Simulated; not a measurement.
Values are calculated unless marked as measured or tabulated.
Species: Ti III. Configuration: [Ne] 3s2 3p5.75 3d2 4p0.25 (fractional occupations, a model configuration).

Code: a radial shooting solver on a logarithmic mesh with Libxc functionals. Model: scalar-relativistic Kohn-Sham, AM05, spin-polarised, spherical densities, point nucleus; open shells are filled with parallel spins first.

Energy parts (hartree):
part                       energy
total                  -850.76243
kinetic                 857.59532
electron-nucleus      -2011.32379
Hartree                 342.77191
exchange-correlation    -39.80587

Orbitals (lengths in bohr, moments of r in powers of bohr; r(90%) holds 90 % of the orbital's charge):
[
 {"orbital": "1s up", "occ.": "1", "eigenvalue (hartree)": "-179.1961", "<r^4>": "0.0001098", "<r>": "0.06970", "r(90%)": "0.124"},
 {"orbital": "1s down", "occ.": "1", "eigenvalue (hartree)": "-179.1927", "<r^4>": "0.0001098", "<r>": "0.06970", "r(90%)": "0.124"},
 {"orbital": "2s up", "occ.": "1", "eigenvalue (hartree)": "-20.37225", "<r^4>": "0.02773", "<r>": "0.3256", "r(90%)": "0.506"},
 {"orbital": "2s down", "occ.": "1", "eigenvalue (hartree)": "-20.34414", "<r^4>": "0.02757", "<r>": "0.3253", "r(90%)": "0.505"},
 {"orbital": "2p up", "occ.": "3", "eigenvalue (hartree)": "-16.99459", "<r^4>": "0.02232", "<r>": "0.2903", "r(90%)": "0.478"},
 {"orbital": "2p down", "occ.": "3", "eigenvalue (hartree)": "-16.97086", "<r^4>": "0.02216", "<r>": "0.2899", "r(90%)": "0.477"},
 {"orbital": "3s up", "occ.": "1", "eigenvalue (hartree)": "-2.98762", "<r^4>": "2.176", "<r>": "1.004", "r(90%)": "1.50"},
 {"orbital": "3s down", "occ.": "1", "eigenvalue (hartree)": "-2.90297", "<r^4>": "2.190", "<r>": "1.005", "r(90%)": "1.50"},
 {"orbital": "3p up", "occ.": "3", "eigenvalue (hartree)": "-2.11646", "<r^4>": "3.199", "<r>": "1.076", "r(90%)": "1.65"},
 {"orbital": "3p down", "occ.": "2.75", "eigenvalue (hartree)": "-2.03253", "<r^4>": "3.245", "<r>": "1.078", "r(90%)": "1.66"},
 {"orbital": "3d up", "occ.": "2", "eigenvalue (hartree)": "-0.81831", "<r^4>": "12.75", "<r>": "1.371", "r(90%)": "2.31"},
 {"orbital": "3d down", "occ.": "0", "eigenvalue (hartree)": "-0.73876", "<r^4>": "14.83", "<r>": "1.404", "r(90%)": "2.39"},
 {"orbital": "4p up", "occ.": "0.25", "eigenvalue (hartree)": "-0.48822", "<r^4>": "251.5", "<r>": "3.365", "r(90%)": "4.94"}
]

The highest occupied level is 4p up at -13.285 eV. The configuration is held as typed, so some empty levels lie below it. Spin moment in Bohr magnetons: 2.5.

The calculation behind this took 0.21 s of wall time on one thread (processor not recorded).
